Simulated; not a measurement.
Species: Fl I. Configuration: [Rn] 5f14 6d9.75 7s2 7p2.25 (fractional occupations, a model configuration).

Calculated with a radial shooting solver on a logarithmic mesh with Libxc functionals: Dirac Kohn-Sham, PBEsol, spin-unpolarised, spherical densities, point nucleus; open shells are shared between the two j in proportion to 2j + 1.

Energy parts (eV):
total: -1359200.63
kinetic: 2047112.81
electron-nucleus: -3866302.93
Hartree: 479641.12
exchange-correlation: -19651.63

Orbitals (lengths in bohr, moments of r in powers of bohr; <r^-3> diverges for s and p1/2; r(90%) holds 90 % of the orbital's charge):
orbital  occ.  eigenvalue (eV)       <r>  r(90%)  <r^-3>      <r^2>
1s1/2       2        -202912.7  0.009363  0.0180       -  0.0001294
2s1/2       2        -41627.54   0.03849  0.0626       -   0.001836
2p1/2       2        -40306.20   0.02983  0.0527       -   0.001182
2p3/2       4        -28205.32   0.04370  0.0713   79380   0.002336
3s1/2       2        -11189.90    0.1027   0.153       -    0.01226
3p1/2       2        -10613.52   0.09508   0.146       -    0.01074
3p3/2       4        -7675.327    0.1198   0.180   21770    0.01676
3d3/2       4        -6889.370    0.1020   0.159    3950    0.01223
3d5/2       6        -6404.050    0.1086   0.167    2584    0.01373
4s1/2       2        -3225.332    0.2207   0.317       -    0.05524
4p1/2       2        -2955.560    0.2167   0.315       -    0.05377
4p3/2       4        -2113.367    0.2617   0.377    6435    0.07788
4d3/2       4        -1729.708    0.2528   0.373    1147    0.07365
4d5/2       6        -1597.838    0.2645   0.389   721.7    0.08037
4f5/2       6        -1094.890    0.2435   0.370   197.6    0.06837
4f7/2       8        -1055.864    0.2489   0.378   178.2    0.07130
5s1/2       2        -853.9556    0.4354   0.613       -     0.2124
5p1/2       2        -735.1767    0.4430   0.628       -     0.2209
5p3/2       4        -490.6275    0.5304   0.751    1861     0.3159
5d3/2       4        -328.1619    0.5586   0.804   301.5     0.3535
5d5/2       6        -294.3587    0.5840   0.840   185.6     0.3861
5f5/2       6        -101.6736    0.6671   1.000   38.54     0.5158
5f7/2       8         -94.3094    0.6829    1.02   34.15     0.5406
6s1/2       2        -164.0753    0.8805    1.24       -     0.8635
6p1/2       2        -120.9087    0.9382    1.33       -     0.9841
6p3/2       4         -67.6942     1.166    1.66   378.3      1.522
6d3/2     3.9         -20.2646     1.482    2.20   40.68      2.516
6d5/2    5.85         -15.8993     1.594    2.38   23.22      2.924
7s1/2       2         -16.1329     2.145    3.11       -      5.179
7p1/2    0.75          -7.0829     2.658    3.98       -      8.115
7p3/2     1.5          -2.7161     3.881    5.96   24.06      17.58

The highest occupied level is 7p3/2 at -2.716 eV. The density falls to 0.001 e/bohr^3 at r = 4.84 bohr.

The run behind this took 0.28 s on one thread (processor not recorded).
